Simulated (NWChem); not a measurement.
```json
[
 {"": "A", "SMILES": "F[SiH](F)[SiH3]", "formula": "Si2H4F2", "geometry optimised at": "PBE-D3(BJ)/def2-SVP"},
 {"": "B", "SMILES": "B(F)(CC=O)F", "formula": "C2H3BF2O", "geometry optimised at": "PBE0/def2-SVP"},
 {"": "C", "SMILES": "[NH3]->[Cu][SH]", "formula": "CuNH4S", "geometry optimised at": "PBE0/def2-SVP"},
 {"": "D", "SMILES": "CO[SiH2]Cl", "formula": "CH5ClOSi", "geometry optimised at": "PBE0/def2-SVP"}
]
```

**Question.** Rank by dipole moment, lowest first, as NWChem gives it at PBE/aug-pcseg-1. Flexible species stand in one conformer each, which need not be the lowest.

**Answer.** D (1.44 D), A (1.86 D), B (3.30 D), C (7.98 D)
